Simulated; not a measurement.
Reactions of `O=C[SiH2][SiH2][SiH3]`.

Isolated molecules relaxed with PBE0-D4/def2-TZVP; ΔE leaves out vibrations. CCSD(T)/CBS adds triple-zeta CCSD(T) − MP2 to the extrapolated MP2 energy (def2 sets, frozen cores). This one scheme is used for every species. Double bonds are as drawn, so ΔE can hold a change between cis and trans. For Ge outer-core shells are correlated without core-valence functions, which leaves a few kJ/mol of doubt a bond. Scalar relativity is left out up to krypton. Each species was taken in one conformer, which may not be the lowest. Close contacts that the SMILES don't draw, and that count in the energies: H···Al 2.01 Å in `[AlH2][SiH2][SiH2][SiH3]`.

| reaction | CCSD(T)/CBS(def2) (eV) |
| --- | --- |
| `O=C[SiH2][SiH2][SiH3]` + `[AlH3]` → `[AlH2][SiH2][SiH2][SiH3]` + `C=O` | -0.44 |
| `O=C[SiH2][SiH2][SiH3]` → `[SiH3][SiH]1OC[SiH2]1` | -0.86 |
| `O=C[SiH2][SiH2][SiH3]` → `O=C[SiH2][SiH3]` + `[SiH2]` | ? |
| `O=C[SiH2][SiH2][SiH3]` + H–F → `O=C[SiH2][SiH2]F` + SiH₄ | -1.10 |
| `O=C[SiH2][SiH2][SiH3]` + H₂ → `[SiH3][SiH2][SiH3]` + `C=O` | -0.36 |
| `O=C[SiH2][SiH2][SiH3]` + HCl → `O=C[SiH2]Cl` + `[SiH3][SiH3]` | ? |
| `O=C[SiH2][SiH2][SiH3]` + `B/C=C/O` → `B/C=C/O[SiH3]` + `O=C[SiH2][SiH3]` | -0.62 |
| `O=C[SiH2][SiH2][SiH3]` + `BO[SiH2]F` → `F[SiH2]O[SiH2][SiH3]` + `B[SiH2]C=O` | 0.75 |
| `O=C[SiH2][SiH2][SiH3]` + GeH₄ → `[SiH3][SiH2][SiH2][GeH3]` + `C=O` | ? |

Q: Fill in the missing values. (An estimate is asked.)

A: The calculation gave: `O=C[SiH2][SiH2][SiH3]` → `O=C[SiH2][SiH3]` + `[SiH2]`: +2.57 eV; `O=C[SiH2][SiH2][SiH3]` + HCl → `O=C[SiH2]Cl` + `[SiH3][SiH3]`: -0.85 eV; `O=C[SiH2][SiH2][SiH3]` + GeH₄ → `[SiH3][SiH2][SiH2][GeH3]` + `C=O`: -0.42 eV.

Largest T1 diagnostic: 0.016, for `B[SiH2]C=O`.

Wall times of runs on species here (2 to 14 atoms): PBE0-D4/def2-TZVP relaxation (22 runs), 0.15 s to 2.3 min each; PBE0-D4/def2-TZVP vibrational analysis (17 runs), 0.15 s to 4 min each. They ran on 2 to 8 threads of various AMD EPYC, Arm Neoverse and Intel Xeon processors (where recorded). Some hosts were shared, so the times are rough. The program was a development build.
